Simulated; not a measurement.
Interaction energy ladder

The pair of C3H9N (SMILES CN(C)C, atoms 1–13) and C3H9Al (SMILES C[Al](C)C, atoms 14–26), both closed shells, in one local arrangement (a lower one may exist), relaxed at PBE0-D4/def2-TZVP:

C1  (-1.215, -0.744, -1.468)
N2  (-0.051, 0.028, -1.020)
C3  (-0.184, 1.420, -1.460)
C4  (1.172, -0.553, -1.582)
H5  (-1.128, -1.770, -1.111)
H6  (-2.122, -0.304, -1.055)
H7  (-1.278, -0.747, -2.562)
H8  (-1.077, 1.857, -1.014)
H9  (-0.262, 1.474, -2.552)
H10  (0.685, 1.988, -1.131)
H11  (1.263, -1.589, -1.259)
H12  (2.037, 0.004, -1.221)
H13  (1.150, -0.514, -2.678)
C14  (-1.758, 0.577, 1.604)
Al15  (0.054, -0.029, 1.071)
C16  (1.529, 1.240, 1.457)
C17  (0.455, -1.940, 1.423)
H18  (-2.056, 1.546, 1.186)
H19  (-1.779, 0.705, 2.694)
H20  (-2.553, -0.140, 1.370)
H21  (1.280, 2.286, 1.245)
H22  (2.470, 1.016, 0.940)
H23  (1.760, 1.195, 2.528)
H24  (-0.257, -2.645, 0.978)
H25  (0.408, -2.115, 2.505)
H26  (1.459, -2.247, 1.111)
(Å)

Computed with an electronic-structure code (basis: def2-TZVPPD, with def2-QZVPPD for the basis limit); correlated methods freeze the cores. B3LYP uses VWN-RPA correlation. Extrapolation: Hartree–Fock as exp(−7.88 √X), correlation as X^−2.97. Interaction energies count from these two fragments, frozen as in the pair, with the counterpoise correction; negative means bound.

Question: What is the interaction energy by CCSD(T) at an estimated basis limit (MP2 extrapolated from triple and quadruple zeta, plus CCSD(T) − MP2 in triple zeta)? (To be estimated.)

Answer: Computed: -37.08 kcal/mol. Hartree–Fock alone gives -26.58 kcal/mol at the basis limit. It counts from the two fragments frozen as in the pair.

The same quantity by other methods in triple zeta, and each one's difference from that estimate:
| method | E_int (kcal/mol) | difference |
| --- | --- | --- |
| PBE-D4 | -33.31 | 3.76 |
| revPBE-D4 | -34.13 | 2.94 |
| BLYP-D4 | -32.32 | 4.76 |
| r2SCAN-D4 | -35.97 | 1.10 |
| B97M-V | -34.42 | 2.66 |
| PBE0-D4 | -35.98 | 1.10 |
| B3LYP-D4 | -34.60 | 2.47 |
| HSE06-D4 | -35.59 | 1.48 |
| wB97X-V | -36.31 | 0.76 |
| wB97M-V | -36.53 | 0.55 |
| B2PLYP | -30.12 | 6.96 |
| HF | -26.40 | 10.68 |
| MP2 | -36.33 | 0.75 |
| CCSD | -34.36 | 2.72 |
| CCSD(T) | -35.48 | 1.60 |
Differences are method less estimate.

Question: Which atoms make the shortest contact between the fragments?

Answer: N2 and Al15, 2.09 Å apart.

Energy to bend the free fragments (PBE0-D4 minima) into their shapes in the pair, CCSD(T)/def2-TZVPPD: C3H9N -0.01 kcal/mol; C3H9Al 6.10 kcal/mol. This must be added to the interaction energy to get the binding energy from relaxed fragments.

Basis-set superposition shift (counterpoise-corrected less uncorrected): CCSD(T) 2.49; MP2 2.55; HF 0.22; PBE0-D4 0.29; wB97M-V 0.30 kcal/mol.

No T1 diagnostic of these runs exceeds 0.010.

For scale, one of the runs: CCSD(T)/def2-TZVPPD, 613 basis functions, launched by `dft run in.yaml --threads 11 --pin off --events-out ev --progress --plain --max-ram 174080MiB --backend cuda --devices 0, --max-vram 75GiB`. Hardware: 11 CPU threads of an AMD EPYC 7R13 and one NVIDIA H100, shared host. Wall time 42 s; peak host memory 1.8 GiB.
